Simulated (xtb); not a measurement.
xtb input (GFN1-xTB):

```bash
xtb mol.xyz --gfn 1 --sp --chrg 1 --uhf 0
```
mol.xyz:
```
2

C     -0.00000000    -0.00000000    -0.69355328
F      0.00000000     0.00000000     0.46236885
```

End of the output:

```
         :::::::::::::::::::::::::::::::::::::::::::::::::::::
         ::                     SUMMARY                     ::
         :::::::::::::::::::::::::::::::::::::::::::::::::::::
         :: total energy              -6.473748474212 Eh    ::
         :: gradient norm              0.006387750836 Eh/a0 ::
         :: HOMO-LUMO gap              4.301399675697 eV    ::
         ::.................................................::
         :: SCC energy                -6.516708280116 Eh    ::
         :: -> electrostatic           0.241267694287 Eh    ::
         :: repulsion energy           0.043072539049 Eh    ::
         :: dispersion energy         -0.000112733145 Eh    ::
         :: halogen bond corr.         0.000000000000 Eh    ::
         :: add. restraining           0.000000000000 Eh    ::
         :: total charge               1.000000000000 e     ::
         :::::::::::::::::::::::::::::::::::::::::::::::::::::

           -------------------------------------------------
          |                Property Printout                |
           -------------------------------------------------

    * Orbital Energies and Occupations

         #    Occupation            Energy/Eh            Energy/eV
      -------------------------------------------------------------
         1        2.0000           -1.4162424             -38.5379
         2        2.0000           -1.1426287             -31.0925
         3        2.0000           -1.1092686             -30.1847
         4        2.0000           -1.1092686             -30.1847
         5        2.0000           -0.9532901             -25.9403 (HOMO)
         6                         -0.7952166             -21.6389 (LUMO)
         7                         -0.7952166             -21.6389
         8                         -0.0580882              -1.5807
      -------------------------------------------------------------
                  HL-Gap            0.1580735 Eh            4.3014 eV
             Fermi-level           -0.8742534 Eh          -23.7896 eV

  Mulliken/CM5 charges         n(s)   n(p)   n(d)
     1C     0.78924  0.81882   1.629  1.582  0.000
     2F     0.21076  0.18118   1.769  5.020  0.000

Wiberg/Mayer (AO) data.
largest (>0.10) Wiberg bond orders for each atom

 ---------------------------------------------------------------------------
     #   Z sym  total        # sym  WBO       # sym  WBO       # sym  WBO
 ---------------------------------------------------------------------------
     1   6 C    1.880 --     2 F    1.880
     2   9 F    1.880 --     1 C    1.880
 ---------------------------------------------------------------------------

Topologies differ in total number of bonds
Writing topology from bond orders to xtbtopo.mol

 dipole moment from electron density (au)
     X       Y       Z
  -0.0000   0.0000  -0.3283  total (Debye):    0.834

           -------------------------------------------------
          | TOTAL ENERGY               -6.473748474212 Eh   |
          | GRADIENT NORM               0.006387750836 Eh/α |
Note: The following floating-point exceptions are signalling: IEEE_DENORMAL
normal termination of xtb
          | HOMO-LUMO GAP               4.301399675697 eV   |
           -------------------------------------------------

------------------------------------------------------------------------
------------------------------------------------------------------------
 total:
 SCF:
```
